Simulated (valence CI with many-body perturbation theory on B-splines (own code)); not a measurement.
## Level structure of Og⁴⁷⁺

Computed by relativistic CI+MBPT: three valence electrons over a frozen Dirac-Fock core [Xe] 4f14, a basis of 7 s, 7 p, 8 d, 6 f, 4 g, 1 h functions for each j, with the one-electron correlation potential Σ1 (screened to all orders), the two-electron term Σ2, the three-electron term Σ3, Breit, model QED; selected single and double excitations, second order for the rest, scaled by the run's own slope (own B-spline code, finite nucleus).

The last digits are not significant, and no measured levels were compared; by estimate large intervals hold to a few tenths of a per cent, small ones and those within an open d or f shell to about a per cent. The list stops below the first excitations out of the core. Only levels of the ground parity were solved; by the run's estimate the other parity begins above the list, which can be wrong where configurations are misplaced. The start configuration was taken from a lighter ion of the sequence.

Levels 1 to 16 of 16, with energies above the lowest level, (5d3/2^3) J=3/2. "Leading %" is the weight of the configuration and term that name the level; weights of strongly mixed levels are sums over their largest components and can fall short, so below about 35 % the name and the second component can differ from the true leading terms, or belong to a minority configuration. In the jj column 3d3/2^4 stands for four electrons in 3d with j = 3/2.

```
No.  Configuration  Term     J  E (cm⁻¹)  Leading %             Leading jj      g
  1            5d³    ²D   3/2         0         43        5d3/2^3 (100 %)  0.764
  2            5d³    ⁴F   5/2    427300         78  5d3/2^2 5d5/2 (100 %)  1.065
  3            5d³    ⁴P   3/2    441800         38  5d3/2^2 5d5/2 (100 %)  1.154
  4            5d³    ⁴P   1/2    458160         55  5d3/2^2 5d5/2 (100 %)  1.772
  5            5d³    ²H   9/2    458180         50  5d3/2^2 5d5/2 (100 %)  1.025
  6            5d³    ²G   7/2    459350         51   5d3/2^2 5d5/2 (99 %)  1.033
  7            5d³    ²D   5/2    527430         52   5d3/2^2 5d5/2 (99 %)  1.201
  8            5d³    ⁴F   7/2    879810         73  5d3/2 5d5/2^2 (100 %)  1.146
  9            5d³    ⁴F   9/2    896380         47  5d3/2 5d5/2^2 (100 %)  1.132
 10            5d³    ⁴P   3/2    906720         40  5d3/2 5d5/2^2 (100 %)  1.096
 11            5d³    ²P   1/2    915430         55  5d3/2 5d5/2^2 (100 %)  1.555
 12            5d³    ⁴P   5/2    915720         50   5d3/2 5d5/2^2 (99 %)  1.344
 13            5d³    ²H  11/2    923570        100  5d3/2 5d5/2^2 (100 %)  1.086
 14            5d³    ²F   7/2    945630         73  5d3/2 5d5/2^2 (100 %)  1.076
 15            5d³    ²F   5/2    946860         45   5d3/2 5d5/2^2 (99 %)  1.070
 16            5d³    ²D   3/2   1004100         85   5d3/2 5d5/2^2 (99 %)  0.848
```

The ionisation energy to 5d² ³F2 of the next ion comes out as 1932.6 eV. All 16 levels together are meant to be complete up to 1204500 cm⁻¹.

Run time: the calculation behind this took 45 s (wall time) on one thread of Arm Neoverse V2. The host was shared, so the time is rough.
